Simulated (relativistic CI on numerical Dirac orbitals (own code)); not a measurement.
**Md⁸⁴⁺: sensitivity of the levels to the model**

Base calculation: Dirac-Coulomb-Breit CI, orbitals from a KLI potential per configuration, a model potential for QED, unscaled Slater integrals.

CI space (outside the closed core [Ne]): 3s2 3p5, 3s2 3p4 3d, 3s 3p6, 3s 3p5 3d, 3s 3p4 3d2, 3p6 3d, 3s2 3p3 3d 4p, 3s2 3p4 4s, 3s2 3p4 4p, 3s 3p4 3d 4s, 3p6 4s, 3s2 3p4 4d, 3s2 3p3 3d 4s, 3s2 3p2 3d2 4s, 3s 3p3 3d2 4s, 3s2 3p2 3d 4s2, 3s2 3p2 3d 4s 4p, 3s2 3p2 3d 4s 4d. Double excitations out of closed p, d and f shells are left out; levels of such configurations are missing from the list, as are those of other unlisted configurations, and high levels can miss mixing partners.

Variants: (1) one mean potential for all configurations; (2) only the first 3 configurations. Shifts of the energy above 3s2 3p5 2P°_3/2, in eV, for the lowest level and the first level of each name with at least 55 % of one term (blank where a level changes its place among those of its configuration and J or its character, or is not in the variant):

```tsv
Level	Base	Δ(1)	Δ(2)
3s2 3p5 2P°_3/2	0.00	0.00	0.00
3s2 3p4 3d 4F_9/2	686.11	-0.60	+0.59
3s2 3p4 3d 2P_1/2	701.20	-0.61	+2.04
3s2 3p4 3d 2D_5/2	731.29	-0.61	+1.05
3s2 3p5 2P°_1/2	1660.33	+0.01	+1.55
3s 3p6 2S_1/2	1970.88	-0.14	+4.78
3s2 3p4 3d 4D_1/2	1995.53	-0.48	+2.96
3s2 3p4 3d 2G_7/2	2017.12	-0.60	+1.46
3s 3p5 3d 4P°_1/2	2331.97	-0.32	
3s2 3p4 3d 2G_9/2	2349.84	-0.60	+1.77
3s 3p5 3d 2P°_1/2	2406.99	-0.30	
3s 3p5 3d 2F°_5/2	2408.37	-0.30	
3s 3p5 3d 2D°_3/2	2414.04	-0.30	
3s 3p5 3d 4F°_9/2	2667.51	-0.34
```

At this charge energies of transitions that change n are usually good to better than 1 %, and those within a shell (Δn = 0) to a few per cent.

Ionisation energy from the two ground configurations alone: base 12308.7 eV. The NIST ASD value (theoretical) is 12310 eV.

LS names give the leading component of a level, which can be under half, so a name can repeat, a term be missing and a line seem to break the LS rules.

Timing: 3 timed runs behind this took 0.13 to 2.1 s of wall time each, on one thread of Arm Neoverse N1. The hosts were shared, so the times are rough.
